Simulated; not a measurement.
Reactions of F2H4SSi2 (`F[SiH](F)S[SiH3]`).

Program: an electronic-structure code. Geometries: PBE0-D4/def2-TZVP. ΔE: electronic, gas phase. CCSD(T)/CBS is the MP2 limit (def2-TZVPP, def2-QZVPP) plus CCSD(T) − MP2 in def2-TZVPP, frozen cores. This one scheme is used for every species. DFT in def2-TZVPP. For Br, Ge, Se outer-core shells are correlated without core-valence functions, which leaves a few kJ/mol of doubt a bond. Scalar relativity is left out up to krypton. One conformer a species, not always the lowest.

| reaction | PBE0-D4 (kJ/mol) | CCSD/CBS(def2) (kJ/mol) | ωB97M-V (kJ/mol) | B2PLYP (kJ/mol) | CCSD(T)/CBS(def2) (kJ/mol) |
| --- | --- | --- | --- | --- | --- |
| `F[SiH](F)S[SiH3]` + `CO[SiH2]S` → `CO[SiH2]S[SiH](F)F` + `[SiH3]S` | -4 | -3 | -5 | -2 | -4 |
| `F[SiH](F)S[SiH3]` + H₂S → `F[SiH](F)S` + `[SiH3]S` | 8 | 8 | 8 | 5 | 9 |
| `F[SiH](F)S[SiH3]` + `[OH][GeH2][OH]` → `[OH][GeH2][O][SiH3]` + `F[SiH](F)S` | -31 | -45 | -42 | -47 | -42 |
| `F[SiH](F)S[SiH3]` + `[SiH3]S[SiH2]S` → `[SiH3]S[SiH2]S[SiH3]` + `F[SiH](F)S` | -9 | -7 | -8 | -4 | -8 |
| `F[SiH](F)S[SiH3]` + `CO[SiH2]Cl` → `F[SiH](F)Cl` + `CO[SiH2]S[SiH3]` | -1 | 0 | 1 | 2 | -1 |
| `F[SiH](F)S[SiH3]` + `N[SiH](Cl)Cl` → `F[SiH](F)N[SiH](Cl)Cl` + `[SiH3]S` | -4 | -13 | -10 | -11 | -11 |
| `F[SiH](F)S[SiH3]` + `N=C[SeH]` → `[SiH3]/N=C\[SeH]` + `F[SiH](F)S` | 21 | 18 | 20 | 11 | 18 |
| `F[SiH](F)S[SiH3]` + `CC(F)Br` → `CC(F)([SiH3])Br` + `F[SiH](F)S` | 87 | 83 | 82 | 84 | 81 |
| `F[SiH](F)S[SiH3]` + `N[SiH2]F` → `F[SiH2]N[SiH](F)F` + `[SiH3]S` | -4 | -14 | -10 | -13 | -11 |
| `F[SiH](F)S[SiH3]` + `CC(=O)O` → `CC(=O)O[SiH](F)F` + `[SiH3]S` | -20 | -36 | -30 | -35 | -33 |

Largest T1 diagnostic: 0.015, for `CC(=O)O`.

Wall times of runs on species here (3 to 13 atoms): PBE0-D4/def2-TZVPP single point (23 runs), 0.25 to 8 s each on 2 to 4 threads, plus one NVIDIA H100 GPU for 4 of the runs; PBE0-D4/def2-TZVP vibrational analysis (15 runs), 2.9 s to 3.7 min each on 2 to 4 threads, plus one NVIDIA H100 GPU for 2 of the runs. They ran on various AMD EPYC, Arm Neoverse and Intel Xeon processors (where recorded). Some hosts and some GPUs were shared, so the times are rough. The program was a development build.
